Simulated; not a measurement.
C₁₂H₂₂O₃Zr⁺, relaxed as a doublet with UKS r2SCAN-D4/def2-SVP, starting from the r2SCAN-D4/def2-SVP geometry of the neutral singlet. Force threshold 0.03 eV/Å.

In the def2 sets Zr takes a core potential; there is no spin–orbit coupling.

Start:

```xyz
38

Zr    0.180   -0.496   -0.387
C    -2.089    0.581    0.095
C    -2.223    1.655    1.132
C    -1.823    0.773   -1.294
C    -1.839   -0.494   -1.937
C    -2.093   -1.480   -0.950
C    -2.252   -0.816    0.299
H    -1.926    1.295    2.129
H    -3.270    1.998    1.205
H    -1.606    2.531    0.888
H    -1.641    1.737   -1.775
H    -1.658   -0.678   -2.997
H    -2.145   -2.558   -1.115
H    -2.457   -1.296    1.258
O     1.170   -1.100   -1.954
C     1.433   -1.357   -3.296
C     1.721   -0.079   -4.068
H     2.299   -2.044   -3.372
H     0.573   -1.888   -3.758
H     1.939   -0.294   -5.126
H     0.855    0.602   -4.025
H     2.587    0.445   -3.633
O     0.570   -1.787    1.022
C     0.319   -2.541    2.164
C     0.310   -1.679    3.416
H    -0.654   -3.069    2.066
H     1.092   -3.330    2.257
H     0.126   -2.286    4.317
H     1.277   -1.164    3.534
H    -0.477   -0.909    3.351
O     1.009    1.172    0.175
C     1.379    2.450    0.576
C     1.558    2.533    2.083
H     2.325    2.733    0.071
H     0.619    3.190    0.246
H     1.867    3.546    2.389
H     0.616    2.287    2.600
H     2.326    1.817    2.417
```

```csv
step,energy (eV),largest force component (eV/Å),SCF passes
1,-20199.0760,1.328,43
2,-20199.2740,0.768,45
3,-20199.3520,0.368,36
4,-20199.3773,0.186,36
5,-20199.3936,0.422,36
6,-20199.4064,0.281,35
7,-20199.4213,0.141,36
8,-20199.4277,0.120,37
9,-20199.4311,0.068,29
10,-20199.4335,0.051,35
11,-20199.4354,0.044,34
12,-20199.4364,0.045,36
13,-20199.4371,0.026,36
14,-20199.4378,0.015,37
15,-20199.4381,0.025,37
16,-20199.4383,0.022,34
```

Force components are those of the run's own axes.

End:

```tsv
atom	x (Å)	y (Å)	z (Å)
Zr1	-0.035	-0.426	-0.381
C2	-2.395	0.729	0.020
C3	-2.617	1.738	1.080
C4	-2.065	1.004	-1.366
C5	-2.087	-0.195	-2.065
C6	-2.400	-1.269	-1.119
C7	-2.554	-0.702	0.150
H8	-2.412	1.337	2.083
H9	-3.680	2.046	1.070
H10	-2.022	2.647	0.909
H11	-1.867	1.996	-1.775
H12	-1.919	-0.331	-3.134
H13	-2.509	-2.324	-1.378
H14	-2.820	-1.229	1.068
O15	0.763	-1.143	-1.991
C16	1.527	-1.492	-3.118
C17	1.977	-0.278	-3.901
H18	2.391	-2.094	-2.774
H19	0.913	-2.170	-3.744
H20	2.566	-0.587	-4.777
H21	1.113	0.305	-4.259
H22	2.608	0.379	-3.280
O23	0.381	-1.600	1.058
C24	0.647	-2.442	2.162
C25	0.698	-1.656	3.455
H26	-0.137	-3.220	2.203
H27	1.606	-2.956	1.975
H28	0.910	-2.328	4.300
H29	1.489	-0.891	3.419
H30	-0.263	-1.156	3.652
O31	0.659	1.311	0.075
C32	1.295	2.440	0.621
C33	1.789	2.183	2.030
H34	2.124	2.732	-0.049
H35	0.570	3.279	0.607
H36	2.270	3.086	2.435
H37	0.957	1.908	2.697
H38	2.530	1.368	2.041
```

By distances, no bond broke or formed. The bond that changes most is Zr1–C4, from 2.54 to 2.67 Å (atoms count from 1).

The force fell under the threshold at step 13, but the optimiser went on. No frequencies were taken in this run, so the end may be a saddle point.

Run time 2.8 min (2 threads of AMD EPYC 7R13 on a shared host and a share (18 GiB) of an NVIDIA H100 80GB HBM3), peak host memory 1.1 GiB.
